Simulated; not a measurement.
Results at the PBE0-D4/def2-TZVP geometry: LUMO energy (PBE/def2-TZVPP) -1.01 eV; size of the dipole moment (B3LYP/def2-TZVPP) 0.89 D; LUMO energy (PBE0/def2-TZVPP) -0.09 eV.

Each molecule was computed in one conformer, which needn't be the lowest.

(1) Which molecule gave them?
A. `OB(S)S`
B. `BNC`
C. `O=C=NB(Cl)Cl`
D. `CCB(F)F`

## Answers

(1) A. The others give `CCB(F)F`: -0.68, 1.68, 0.39; `O=C=NB(Cl)Cl`: -2.74, 0.12, -1.85; `BNC`: -0.70, 2.06, 0.25.

B3LYP here is the variant with VWN-RPA as its local correlation; programs differ in this.

Wall-clock times of runs on species here: PBE0-D4/def2-TZVP vibrational analysis (3 runs), 28 s to 1.7 min each. They ran on 4 threads of Arm Neoverse V1 or Arm Neoverse V2. Shared hosts; development build.
